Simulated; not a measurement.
Question: Spin polarisation of the 5d5 shell in neutral rhenium. Start: [Xe] 4f14 5d(up 2.5, down 2.5) 6s2; electrons of 5d are moved from spin down to spin up, other shells keep equal spins. Method: non-relativistic Kohn-Sham, TPSS, spin-polarised, spherical densities, point nucleus; meta-GGA in the generalised Kohn-Sham scheme; computed with a radial shooting solver on a logarithmic mesh with Libxc functionals. Estimate the energy gained and the exchange splitting at a moment of 5 Bohr magnetons.

Answer: At moment 5 the spin-polarisation energy is -4.061 eV and the 5d exchange splitting 3.308 eV, that is 0.662 eV per Bohr magneton; E = -I m^2/4 would give I = 0.650 eV.

Of two timed runs behind this, the shorter took 0.26 s of wall time and the longer 0.28 s, on one thread (processor not recorded).
